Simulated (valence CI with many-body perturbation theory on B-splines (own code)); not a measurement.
The numbers below are computed, except where a source is named.
Fr XXIII: what each term of the Hamiltonian does

Method: configuration interaction combined with many-body perturbation theory (CI+MBPT): five valence electrons over a frozen Dirac-Fock core [Kr] 4d10 4f14, a basis of 9 s, 9 p, 8 d, 6 f, 3 g, 1 h functions for each j, with the one-electron correlation potential Σ1 (screened to all orders), the two-electron term Σ2, the three-electron term Σ3, Breit, model QED; selected single and double excitations, second order for the rest (own B-spline code, finite nucleus).

No measured levels were compared; by estimate levels hold to about 250 cm⁻¹ or 0.2 % of their energy and the worst to 1 %, as in measured heavy ions of charge 2 to 7; those with d or f electrons hold less well. The list stops below the first excitations out of the core.

Each rung adds one term. CI alone is the Dirac-Coulomb CI over the frozen core; QED comes last and gives the full result, which names the levels. Energies are above (5s^2 5p1/2^2 5p3/2) J=3/2 on the same rung, in cm⁻¹.

Levels are named by their leading jj configuration (3d3/2^4 stands for four electrons in 3d with j = 3/2), which in mixed levels can hold well under half, so a name can repeat and another be missing.

| Level | CI alone | Σ1 | Σ2 | Σ3 | Breit | QED | Full |
| --- | --- | --- | --- | --- | --- | --- | --- |
| (5s^2 5p1/2 5p3/2^2) J=3/2 | 334440 | +4771 | +3836 | +243 | -3952 | +267 | 339605 |
| (5s^2 5p1/2 5p3/2^2) J=5/2 | 359075 | +4811 | +3008 | +101 | -3991 | +264 | 363268 |
| (5s^2 5p1/2 5p3/2^2) J=1/2 | 390075 | +4863 | +1965 | +15 | -3922 | +261 | 393258 |
| (5s^2 5p1/2^2 5d3/2) J=3/2 | 700887 | +3627 | +2097 | -42 | -1271 | -894 | 704403 |
| (5s^2 5p3/2^3) J=3/2 | 729292 | +9639 | +5806 | +169 | -7858 | +511 | 737559 |
| (5s 5p1/2^2 5p3/2^2) J=5/2 | 759000 | +5149 | +5676 | +214 | -1894 | -2501 | 765644 |

The middle columns are the shifts that each term adds.

Problem. How does the ionisation energy move along the ladder, and which term matters most?

Solution. CI alone 597.60, + Σ1 599.69, + Σ2 600.38, + Σ3 600.23, + Breit 599.80, + QED 599.75 eV. The largest step is Σ1, 2.09 eV. NIST lists 620 ± 30 eV (theoretical).

The run behind this took 1.9 min of wall time on one thread of Arm Neoverse V2. The host was shared, so the time is rough.
